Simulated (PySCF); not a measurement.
The PySCF input:
```python
from pyscf import gto, scf, dft, solvent

mol = gto.M(
    atom='''
O    -0.46168540    1.41381257   -0.06143020
S    -0.01641528   -0.02565534   -0.00221345
O    -0.38349705   -0.82670899   -1.15698142
O    -0.67495931   -0.82754655    1.01425854
O     1.46703709    0.15744598    0.19699242
H    -1.38678335    1.66449126   -0.18551652
H     2.07426509   -0.59002988    0.27821697
''',
    basis='6-31g',
    charge=1,
    spin=1,
    verbose=4,
)

mf = dft.UKS(mol)
mf.xc = 'pbe0'
mf = mf.PCM()
mf.with_solvent.method = 'IEF-PCM'
mf.with_solvent.eps = 78.3553
mf.with_solvent.lebedev_order = 11
mf.kernel()
```

Question: What is the computed total energy (PySCF with PBE0/6-31G, IEF-PCM(water))?

Answer: -699.0274 Eh

Question: Give the Mulliken (on the basis functions themselves) charges in atom order at the level PBE0/6-31G, IEF-PCM(water).

Answer: O1 -0.57, S2 1.58, O3 -0.29, O4 -0.29, O5 -0.57, H6 0.57, H7 0.57

Question: What HOMO energy does PBE0/6-31G, IEF-PCM(water) give?

Answer: -12.09 eV

Question: Predict the number of basis functions from PBE0/6-31G, IEF-PCM(water).

Answer: 53

Question: Predict the <S^2> from PBE0/6-31G, IEF-PCM(water).

Answer: 0.759

These values belong to the state on which the SCF converged, which isn't shown to be the lowest.
